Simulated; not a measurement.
Reactions of `NB(S)Br`.

Gas-phase electronic energies from the program, PBE0-D4/def2-TZVP geometries. CCSD(T)/CBS adds triple-zeta CCSD(T) − MP2 to the extrapolated MP2 energy (def2 sets, frozen cores). This one scheme is used for every species. Functionals use def2-TZVPP. B3LYP here is the variant with VWN-RPA as its local correlation; programs differ in this. def2 core potentials past Kr. For Br, Ga, Ge, Hf outer-core shells are correlated without core-valence functions, which leaves a few kJ/mol of doubt a bond. Scalar relativity is left out up to krypton. Each species was taken in one conformer, which may not be the lowest.

| reaction | CCSD/CBS(def2) (kcal/mol) | B3LYP-D4 (kcal/mol) |
| --- | --- | --- |
| `NB(S)Br` + `ClC(Cl)(Br)Br` → `NB(S)Cl` + `ClC(Br)(Br)Br` | -1.9 | -2.5 |
| `NB(S)Br` + `CCC(=N)N` → `CCB(N)S` + `N=C(N)Br` | 26.9 | 24.0 |
| `NB(S)Br` + `C=C([SiH3])[SiH2][SiH3]` → `NB(S)[SiH2][SiH3]` + `C=C([SiH3])Br` | 31.9 | 30.1 |
| `NB(S)Br` + `[CH3][Ga]([F])[SH]` → `CB(N)Br` + `[F][Ga]([SH])[SH]` | -9.1 | -9.3 |
| `NB(S)Br` + `C[O][GeH]([CH3])[SiH3]` → `COB(N)Br` + `[CH3][GeH]([SiH3])[SH]` | -20.6 | -20.6 |
| `NB(S)Br` + `C[O][Hf]([Cl])([Cl])[Cl]` → `COB(S)Br` + `[NH2][Hf]([Cl])([Cl])[Cl]` | 16.3 | 16.7 |
| `NB(S)Br` + HCl → `NB(Cl)Br` + H₂S | -4.9 | -5.0 |
| `NB(S)Br` + `[CH3][Ga]([Cl])[Cl]` → `CB(N)S` + `[Cl][Ga]([Cl])[Br]` | -9.4 | -10.4 |
| `NB(S)Br` + `[SH][Al]([Cl])[Br]` → `NB(Cl)Br` + `[SH][Al]([SH])[Br]` | 6.9 | 6.6 |
| `NB(S)Br` + `CC[SiH2][SiH3]` → `CCB(S)Br` + `N[SiH2][SiH3]` | 13.3 | 14.4 |

(1) Give the CCSD(T)/CBS values in the same order. (Estimate.)

Largest T1 diagnostic: 0.014, for `C[O][Hf]([Cl])([Cl])[Cl]`.

## Answers

(1) Computed: -1.9, 26.4, 31.4, -8.6, -20.1, 16.1, -4.6, -8.8, 6.8, 13.3 kcal/mol.

Wall-clock times of runs on species here (2 to 15 atoms): PBE0-D4/def2-TZVPP single point (30 runs), 0.2 to 13 s each on 2 to 4 threads, plus one NVIDIA H100 GPU for one of the runs; PBE0-D4/def2-TZVP vibrational analysis (21 runs), 1.5 s to 4.6 min each on 2 to 4 threads, plus one NVIDIA H100 GPU for 2 of the runs. They ran on various AMD EPYC and Arm Neoverse processors (where recorded). Some hosts and some GPUs were shared with other jobs. The program was a development build.
